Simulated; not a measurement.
Reactions of `C[NH][GaH][SH]`.

Program: an electronic-structure code. Geometries: PBE0-D4/def2-TZVP. ΔE: electronic, gas phase. CBS: MP2 limit from def2 TZ/QZ plus the TZ coupled-cluster correction, frozen cores. For Ga, Ge outer-core shells are correlated without core-valence functions, which leaves a few kJ/mol of doubt a bond. Scalar relativity is left out up to krypton. One conformer a species, not always the lowest.

Task: Order these by ΔE at CCSD(T)/CBS, lowest first. (Estimate.)
A. `C[NH][GaH][SH]` + `O[CH]1[NH][GeH2]1` → `C[NH][GaH2]` + `O[C]1(S)[NH][GeH2]1`
B. `C[NH][GaH][SH]` + `CCCCO` → `[OH][GaH][SH]` + `CCCCNC`
C. `C[NH][GaH][SH]` + `C=C(N)CF` → `C[NH][GaH][CH2]F` + `C=C(N)S`
D. `C[NH][GaH][SH]` + `F[CH2][GaH][F]` → `[F][GaH][SH]` + `C[NH][GaH][CH2]F`
E. `C[NH][GaH][SH]` + `OC(F)Cl` → `[SH][GaH][Cl]` + `CNC(O)F`
F. `C[NH][GaH][SH]` + `C#CB(F)F` → `C#[C][GaH][SH]` + `CNB(F)F`
G. `C[NH][GaH][SH]` + `[SiH3]C[SiH2]Cl` → `[SiH3][CH2][GaH][SH]` + `CN[SiH2]Cl`

Result: E (-1.09 eV), F (-0.79 eV), B (-0.42 eV), G (-0.18 eV), D (-0.02 eV), A (+1.06 eV), C (+1.53 eV).

Largest T1 diagnostic: 0.015, for `C[NH][GaH2]`.

Wall times of runs on species here: PBE0-D4/def2-TZVP vibrational analysis (15 runs), 31 s to 5.5 min each. They ran on 2 to 4 threads of Arm Neoverse V1 or Arm Neoverse V2 (where recorded). Some shared hosts; development build.
